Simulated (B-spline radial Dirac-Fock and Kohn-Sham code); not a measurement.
## Cf⁶²⁺: scattering cross sections and density moments

System: californium as Cf⁶²⁺ in the configuration [Ar] 3d10 4s2 4p6.

Input of the calculation (task.json; shells as n, l, electrons):

```json
{"items": [{
  "Z": 98,
  "q": 62,
  "cfg": [[1, 0, 2], [2, 0, 2], [2, 1, 6], [3, 0, 2], [3, 1, 6], [3, 2, 10], [4, 0, 2], [4, 1, 6]],
  "A": 251,
  "rrms": 5.8435,
  "do": ["scatter"],
  "s": [0.0, 0.05, 0.1, 0.15, 0.2, 0.25, 0.3, 0.35, 0.4, 0.45, 0.5, 0.6, 0.7, 0.8, 0.9, 1.0, 1.1, 1.2, 1.4, 1.6, 1.8, 2.0, 2.5, 3.0, 3.5, 4.0, 5.0, 6.0],
  "pz": [0, 0.1, 0.14, 0.21, 0.29, 0.42, 0.61, 0.87, 1.2, 1.8, 2.6, 3.7, 5.3, 7.6, 11.0, 16.0, 22.0, 32.0, 46.0, 66.0, 94.0],
  "hv_scatter": [1000, 5000, 8047.8, 10000, 50000, 100000, 200000, 1000000]
}]}
```

Run with: `python xray_run.py task.json out`

Calculated with an atomic code on a B-spline grid, using configuration-average Dirac-Fock orbitals.

| Item | Value |
| --- | --- |
| Sum of ⟨r⟩ | 4.929 bohr |
| Sum of ⟨r²⟩ | 1.054 bohr² |
| Sum of ⟨1/r⟩ | 747.46 per bohr |
| Langevin diamagnetic susceptibility | -0.835 × 10⁻⁶ cm³/mol |
| Lamb shielding (α²/3)Σ⟨1/r⟩ | 13270 ppm |

Coherent scattering is the Thomson cross section weighted by f₀², without anomalous dispersion; incoherent scattering is Klein-Nishina weighted by S. The Lamb formula is the non-relativistic shielding expression. Electron correlation is left out. A dash stands where the photon energy is too low for the impulse approximation behind that column.

```csv
hν (keV),coherent (b),incoherent (b),incoherent per electron (b)
1,861.0,–,–
5,832.9,–,–
8.0478,790.3,–,–
10,756.0,–,–
50,223.4,8.467,0.235
100,82.85,11.24,0.312
200,26.87,11.76,0.327
1000,1.436,7.361,0.204
```

Incoherent scattering overtakes coherent scattering between 200 and 1000 keV.
